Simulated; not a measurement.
Ionisation ladder of actinium, from Ac I to Ac XXII. Each ion is in the ground configuration listed by NIST, and IE = E(next ion) - E(this ion). Method: scalar-relativistic Kohn-Sham, BLYP, spin-polarised, spherical densities, finite nucleus; open shells are filled with parallel spins first (spin-orbit coupling, left out, can overturn this in heavy ions); Fermi nuclear charge, rms radius 5.6697 fm; computed with a radial shooting solver on a logarithmic mesh with Libxc functionals.

species        configuration  E (hartree)  IE, Delta-SCF (eV)  -e(HOMO) (eV)     HOMO  IE, NIST (eV)       kind  error (eV)
Ac I            [Rn] 6d1 7s2  -25692.6760               5.033          2.213    6d up          5.380       exp.      -0.348
Ac II               [Rn] 7s2  -25692.4910              11.756          9.143       7s          11.75  semi-emp.      +0.006
Ac III              [Rn] 7s1  -25692.0590              17.751         14.938    7s up          17.44  semi-emp.      +0.315
Ac IV                   [Rn]  -25691.4066              46.407         41.028       6p             45  semi-emp.      +1.607
Ac V                [Hg] 6p5  -25689.7012              57.455         51.903  6p down             55     theory      +2.455
Ac VI               [Hg] 6p4  -25687.5898              68.854         63.130  6p down             67     theory      +1.854
Ac VII              [Hg] 6p3  -25685.0594              83.404         77.318    6p up             79     theory      +4.404
Ac VIII             [Hg] 6p2  -25681.9944              95.829         89.631    6p up             99     theory      -3.071
Ac IX               [Hg] 6p1  -25678.4727              108.43         102.17    6p up            114     theory        -5.5
Ac X                    [Hg]  -25674.4879              147.90         140.64       6s            144     theory        +4.0
Ac XI     [Xe] 4f14 5d10 6s1  -25669.0526              164.17         156.69    6s up            161     theory        +3.1
Ac XII        [Xe] 4f14 5d10  -25663.0196              236.00         224.67       5d            233     theory        +3.0
Ac XIII        [Xe] 4f14 5d9  -25654.3467              259.20         247.67  5d down            255     theory        +4.2
Ac XIV         [Xe] 4f14 5d8  -25644.8212              282.82         271.10  5d down            279     theory        +3.8
Ac XV          [Xe] 4f14 5d7  -25634.4279              306.82         294.92  5d down            305     theory        +1.8
Ac XVI         [Xe] 4f14 5d6  -25623.1526              331.19         319.12  5d down            330     theory        +1.2
Ac XVII        [Xe] 4f14 5d5  -25610.9815              362.66         350.09    5d up            355     theory        +7.7
Ac XVIII       [Xe] 4f14 5d4  -25597.6542              388.42         375.69    5d up            390     theory        -1.6
Ac XIX         [Xe] 4f14 5d3  -25583.3800              414.52         401.65    5d up            416     theory        -1.5
Ac XX          [Xe] 4f14 5d2  -25568.1466              440.91         427.92    5d up            444     theory        -3.1
Ac XXI         [Xe] 4f14 5d1  -25551.9433              467.53         454.45    5d up            470     theory        -2.5
Ac XXII            [Xe] 4f14  -25534.7619              605.52         591.20       5p            610     theory        -4.5

Reference values: NIST Atomic Spectra Database (exp. = measured, semi-emp. = semi-empirical, theory = theoretical value adopted there). Errors are taken from the NIST values before rounding. The ionisation energy per charge of the ion left behind rises most, in proportion, at Ac IV ([Rn]), from 5.917 to 11.602 eV. Against the entries that are not theoretical the mean signed error is -0.3 % and the largest -6.5 %. Open shells are spherical and high-spin; term and fine-structure splittings are not resolved. Spin-orbit splitting is averaged out at the scalar-relativistic level.

Timing: 23 timed runs behind this took 0.24 to 0.32 s of wall time each (median 0.27 s), on one thread (processor not recorded).
